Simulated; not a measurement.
Sg, 106 electrons, occupied as [Rn] 5f14 6d4 7s2 (the NIST ground configuration). Method: scalar-relativistic Kohn-Sham, r2SCAN, spin-polarised, spherical densities, finite nucleus; open shells are filled with parallel spins first (spin-orbit coupling, left out, can overturn this in heavy ions); meta-GGA in the generalised Kohn-Sham scheme; Fermi nuclear charge, rms radius 5.97 fm (estimated from 0.836 A^(1/3) + 0.57 fm); hard spherical wall at 2 bohr; computed with a radial shooting solver on a logarithmic mesh with Libxc functionals.

Local quantities along the radius. ELF = 1/(1 + alpha^2) is the electron localisation function; alpha = (tau - tau_W)/tau_unif compares the Pauli kinetic energy density with that of the uniform gas (summed over spins); -r V(r) is the screened charge that the Kohn-Sham potential of spin up presents (atomic units). tau is taken from the large components.

r (bohr),ELF,alpha,-r V(r)
0.0009166,1.000,0.01765,105.3
0.001194,1.000,0.02148,105.1
0.001554,0.999,0.02704,104.8
0.002024,0.999,0.03553,104.4
0.002635,0.998,0.04922,103.9
0.003459,0.995,0.07374,103.2
0.004504,0.986,0.1183,102.4
0.005864,0.959,0.2077,101.4
0.007636,0.865,0.3958,100.2
0.009943,0.628,0.7702,98.49
0.01295,0.382,1.273,96.47
0.01686,0.352,1.357,94.14
0.02213,0.547,0.9109,91.18
0.02882,0.729,0.6099,87.73
0.03752,0.722,0.6203,83.58
0.04886,0.488,1.024,78.65
0.06362,0.353,1.353,72.99
0.08284,0.581,0.8490,66.97
0.1079,0.692,0.6674,60.12
0.1416,0.418,1.180,52.32
0.1844,0.406,1.209,44.67
0.2401,0.694,0.6647,37.12
0.3126,0.576,0.8579,29.61
0.407,0.297,1.537,22.64
0.53,0.578,0.8548,16.69
0.6901,0.578,0.8544,11.04
0.9059,0.472,1.058,6.380
1.18,0.513,0.9745,3.506
1.536,0.705,0.6465,2.022

On this mesh the ELF has minima near r = 0.015, 0.064, 0.16, 0.41, 1.0 bohr, which separate the shells, and maxima near 0.033 (0.75), 0.11 (0.69), 0.27 (0.70), 0.61 (0.62), 1.5 (0.71).

Timing: the calculation behind this took 0.4 s on one thread (processor not recorded).
